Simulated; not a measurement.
Species: Bi IV. Configuration: [Hg]. All-electron calculation, scalar-relativistic Kohn-Sham, SCAN, spin-unpolarised, spherical densities, finite nucleus; meta-GGA in the generalised Kohn-Sham scheme; Fermi nuclear charge, rms radius 5.5211 fm. Program: a radial shooting solver on a logarithmic mesh with Libxc functionals.

Radial electron density D(r) = 4 pi r^2 rho(r):

r (bohr)  D(r) (e/bohr)
0.001724          27.70
0.002336          40.54
0.003141          56.72
0.004223          75.75
0.005723          95.64
0.007695          110.8
0.01043           116.5
0.01402           111.3
0.019             103.4
0.02555           109.5
0.03462           136.1
0.04655           157.6
0.06309           144.4
0.08482           123.7
0.115             140.4
0.1546            141.8
0.2078            95.70
0.2816            89.93
0.3786            97.64
0.5131            56.60
0.6899            30.59
0.935             24.09
1.257             14.06
1.704             5.717
2.291             1.857
3.104            0.3344
4.174           0.02459
5.656         0.0004399

D(r) has 4 maxima, at r = 0.0103, 0.0488, 0.136, 0.347 bohr, and minima at 0.0203, 0.0869, 0.246 bohr, inside which lie 1.87, 10.98, 30.06 electrons.

The run behind this needed 0.15 s of wall time on one thread (processor not recorded).
